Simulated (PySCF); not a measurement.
Atom-mapped SMILES (the numbers label the heavy atoms): `[CH3:1][O:2][SiH:3]([C:4]#[C:5][CH2:6][NH2:7])[O:8][CH3:9]` (H(Xn): hydrogen on atom n).

How the numbers were obtained: GFN2-xTB geometry, shielding tensors at PBE0/pcSseg-1 (GIAO), in PySCF 2.14 (relativity neglected, one averaged value for each set of equivalent atoms, one computed conformer, in vacuum).

Question: Predict the 2D correlation tables (HSQC, COSY, HMBC).

Answer: 

HSQC (one-bond C–H):
```tsv
δH	δC
3.85 (H(C1)/H(C9))	51.2 (C1/C9)
3.56 (H(C6))	36.3 (C6)
```

HMBC (two and three bonds, from the bond graph):
```tsv
δH	δC
4.44 (H(Si3))	114.2 (C5), 87.6 (C4), 51.2 (C1/C9)
3.56 (H(C6))	114.2 (C5), 87.6 (C4)
```

No COSY cross peaks are expected.

δ = σ(ref) − σ, references computed at the same level: 1H (σ = 31.72 ppm), 13C (σ = 186.93 ppm) vs TMS.

The OH or NH signal is concentration- and solvent-dependent in practice; the value given is the gas-phase one. Shifts are as computed. Against solution values, carbons near 30 ppm lie about +3 ppm off and those near 130 ppm about +5 ppm. Of 1211 compounds with measured shifts, 218 miss one by over three times the rms of a fit or turn the order of signals round; such compounds aren't used in these exercises.

Cost: the PBE0/pcSseg-1 NMR shielding run behind this (20 atoms in its input) needed 74 s of wall time on one thread of Intel Xeon Platinum 8259CL, with a peak memory of 0.96 GiB. The host was shared, so the time is rough.
